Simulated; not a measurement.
Harmonic frequencies (cm⁻¹) at PBE0-D4/def2-TZVP from the program: 69, 115, 143, 154, 223, 236, 265, 304, 327, 442, 614, 706, 1035, 1094, 1118, 1170, 1219, 1325, 1443, 1470, 1474, 1483, 1499, 1520, 2992, 2996, 3034, 3042, 3122, 3122.

Each molecule was computed in one conformer, which needn't be the lowest.

(1) Which molecule is it?
A. `C[CH2][Al]([Cl])[Cl]`
B. `[SiH3][N]([SiH3])[AlH][Cl]`
C. `C[N](C)[Al]([Cl])[Cl]`
D. `[CH3][Al]([SiH3])[Cl]`

## Answers

(1) C.

Wall times of runs on species here: PBE0-D4/def2-TZVP vibrational analysis (4 runs), 76 s to 3.2 min each. They ran on 2 to 4 threads of various AMD EPYC and Intel Xeon processors (where recorded), plus one NVIDIA H100 GPU for one of the runs. Some shared hosts and GPUs; development build.
